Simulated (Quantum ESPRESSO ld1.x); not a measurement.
Es L, configuration [Kr] 4d10 4f4 (the NIST ground configuration). Calculated with ld1.x of Quantum ESPRESSO 7.5: Dirac Kohn-Sham, PW91, spin-unpolarised, spherical densities, point nucleus; open shells are shared between the two j in proportion to 2j + 1.

Spin-orbit splittings of the eigenvalues, e(l+1/2) - e(l-1/2), with zeta = 2 splitting/(2l+1) and mean radii in bohr:

shell  occ.  splitting (eV)  zeta (eV)  <r> j=l-1/2  <r> j=l+1/2
2p        6            5561       3707      0.04022      0.05147
3p        6            1323      881.7       0.1222       0.1418
3d       10           256.3      102.5       0.1217       0.1274
4p        6           405.2      270.1       0.2671       0.2989
4d       10           77.09      30.84       0.2877       0.2962
4f        4           23.65      6.759       0.2693       0.2731

Cost: the run behind this needed 1.7 s (wall time) on one thread (processor not recorded).
